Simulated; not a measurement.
All-electron atom: No88+ in [Ne] 3s2 3p2.

All-electron calculation, scalar-relativistic Kohn-Sham, exchange-only LDA, spin-polarised, spherical densities, point nucleus; open shells are filled with parallel spins first (spin-orbit coupling, left out, can overturn this in heavy ions). Program: a radial shooting solver on a logarithmic mesh with Libxc functionals.

Energy parts (hartree):
| part | energy |
|---|---|
| total | -25305.2416 |
| kinetic | 33781.7016 |
| electron-nucleus | -60552.5837 |
| Hartree | 1689.9208 |
| exchange | -224.2803 |

Orbitals (lengths in bohr, moments of r in powers of bohr; r(max) is where P^2 peaks):
orbital  occ.  eigenvalue (hartree)    r(max)
1s up       1             -5860.836  0.006600
1s down     1             -5860.359  0.006600
2s up       1             -1398.033   0.04055
2s down     1             -1397.623   0.04055
2p up       3             -1176.393   0.03586
2p down     3             -1175.884   0.03587
3s up       1             -561.1169    0.1119
3s down     1             -559.6630    0.1119
3p up       2             -497.8100    0.1157
3p down     0             -496.3645    0.1157

The highest occupied level is 3p up at -13546.1 eV. The density falls to 0.001 e/bohr^3 at r = 0.39 bohr.

The calculation behind this took 0.12 s (wall time) on one thread (processor not recorded).
